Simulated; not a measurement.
Reaction (substitution at a C–N bond): `BOCN` + silanol → `BOCO[SiH3]` + NH₃

Isolated molecules relaxed with PBE0-D4/def2-TZVP; ΔE leaves out vibrations. CCSD(T)/CBS is the MP2 limit (def2-TZVPP, def2-QZVPP) plus CCSD(T) − MP2 in def2-TZVPP, frozen cores. This one scheme is used for every species. DFT in def2-TZVPP. One conformer a species, not always the lowest.

`BOCN`:

Cartesian coordinates in Å:
```
B -1.100 -1.356 -0.186
O -0.757 -0.203 0.402
C 0.607 0.256 0.438
N 0.807 1.490 -0.222
H -0.258 -2.045 -0.704
H -2.259 -1.656 -0.176
H 1.242 -0.513 -0.011
H 0.860 0.365 1.494
H 0.248 2.231 0.179
H 0.610 1.430 -1.212
```

`O[SiH3]`:

Z-matrix (Å, degrees):
```
Si
O 1 1.648
H 1 1.489 2 111.7
H 1 1.489 2 111.7 3 120.9
H 1 1.481 2 105.9 3 -119.6
H 2 0.957 1 117.9 3 -60.5
```

`BOCO[SiH3]`:

Z-matrix (Å, degrees):
```
C
O 1 1.412
O 1 1.381 2 110.5
H 1 1.096 2 106.6 3 120.7
H 1 1.094 2 110.0 3 -119.4
B 2 1.345 1 121.7 3 107.8
Si 3 1.657 1 123.5 2 58.5
H 6 1.201 2 119.9 1 2.5
H 6 1.195 2 116.9 1 -178.1
H 7 1.483 3 111.9 1 -79.4
H 7 1.481 3 105.5 1 161.2
H 7 1.488 3 109.4 1 42.0
```

NH₃:

Cartesian coordinates in Å:
```
N -0.079 0.148 0.226
H 0.923 0.008 0.201
H -0.508 -0.769 0.207
H -0.336 0.614 -0.635
```

| level | ΔE (eV) |
| --- | --- |
| CAM-B3LYP-D4 | 0.13 |
| r2SCAN | 0.16 |
| CCSD(T)/def2-TZVPP | 0.13 |
| MP2/CBS(def2) | 0.17 |

Question: What does CCSD(T)/CBS give? (An estimate is asked.)

Answer: Computed: +0.14 eV. The listed levels differ from it by -0.01, 0.02, -0.01, 0.03 eV.

Largest T1 diagnostic among the species: 0.013.

From BLYP to BHLYP (50 % exact exchange), in def2-TZVPP and without D4, ΔE moves by −0.03 eV. Leaving LDA and LC-ωPBE aside and taking each functional with its dispersion term where it has one, the values, not all of them listed here, spread over 0.07 eV, from BHLYP-D4 to PBE-D4. The D4 term adds −0.05 eV with B3LYP and −0.03 eV with PBE0; it sums over pairs of atoms, weighted by their polarisabilities, and B3LYP, whose exchange is more repulsive, gets the larger term.

B3LYP here is the variant with VWN-RPA as its local correlation; programs differ in this.

CCSD(T)/CBS has its own doubt, a few kJ/mol and more with outer-core shells, so smaller differences from it don't rank the levels.

Wall times of runs on species here (4 to 12 atoms): PBE-D4/def2-TZVPP single point (4 runs), 1.1 to 2.8 s each on 2 to 4 threads; BHLYP-D4/def2-TZVPP single point (4 runs), 0.97 to 3.7 s each on 2 to 4 threads; B3LYP-D4/def2-TZVPP single point (4 runs), 0.83 to 4 s each on 2 to 4 threads; CCSD(T)/def2-QZVPP single point, 10 s on 2 threads; PBE0-D4/def2-TZVP relaxation (4 runs), 2.4 to 42 s each on 2 to 4 threads; PBE0-D4/def2-TZVP vibrational analysis (4 runs), 7.5 s to 3.2 min each on 2 to 4 threads. They ran on various AMD EPYC and Arm Neoverse processors (where recorded). Some hosts were shared with other jobs. The program was a development build.
